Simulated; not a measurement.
Gas-phase electronic energies from the program, PBE0-D4/def2-TZVP geometries. CCSD(T)/CBS is the MP2 limit (def2-TZVPP, def2-QZVPP) plus CCSD(T) − MP2 in def2-TZVPP, frozen cores. Functionals use def2-TZVPP. B3LYP here is the variant with VWN-RPA as its local correlation; programs differ in this. For Ga outer-core shells are correlated without core-valence functions, which leaves a few kJ/mol of doubt a bond. Scalar relativity is left out up to krypton. Each species was taken in one conformer, which may not be the lowest.

Consider the redistribution: `[OH][Ga]([F])[SH]` + `NBCN` → `[OH][GaH][F]` + `NBC(N)S`.

```csv
level,ΔE (kJ/mol),difference from CCSD(T)/CBS
PBE-D4,117.4,-9.5
r2SCAN-D4,125.0,-1.9
B3LYP-D4,122.5,-4.4
ωB97X-V,125.4,-1.5
ωB97M-V,123.8,-3.1
B2PLYP,128.3,1.4
PBE,121.1,-5.8
PBE0,127.6,0.7
MP2/def2-TZVPP,127.0,0.1
SCS-MP2/def2-TZVPP,127.3,0.4
CCSD(T)/def2-TZVPP,127.4,0.5
MP2/def2-QZVPP,126.2,-0.7
SCS-MP2/def2-QZVPP,126.6,-0.3
HF/CBS(def2),140.4,13.5
MP2/CBS(def2),126.5,-0.4
CCSD/CBS(def2),130.2,3.3
CCSD(T)/CBS,126.9,0
```

Largest T1 diagnostic among the species: 0.015.

In def2-TZVPP, CCSD(T) changes the Hartree–Fock value by −14.9 kJ/mol (the triples alone add −3.3 kJ/mol) and MP2 changes it by −15.2 kJ/mol. From PBE to PBE0 (25 % exact exchange), in def2-TZVPP and without D4, ΔE moves by +6.5 kJ/mol.

CCSD(T)/CBS has its own doubt, a few kJ/mol and more with outer-core shells, so smaller differences from it don't rank the levels.

Wall times of runs on species here (5 to 12 atoms): PBE-D4/def2-TZVPP single point (4 runs), 2 to 6.5 s each; wB97X-V/def2-TZVPP single point (4 runs), 4.6 to 14 s each; wB97M-V/def2-TZVPP single point (4 runs), 8 to 18 s each; PBE0-D4/def2-TZVP vibrational analysis (3 runs), 46 s to 2.8 min each. They ran on 2 to 4 threads of AMD EPYC 7R13 or Intel Xeon Platinum 8259CL (where recorded). Some hosts were shared with other jobs. The program was a development build.
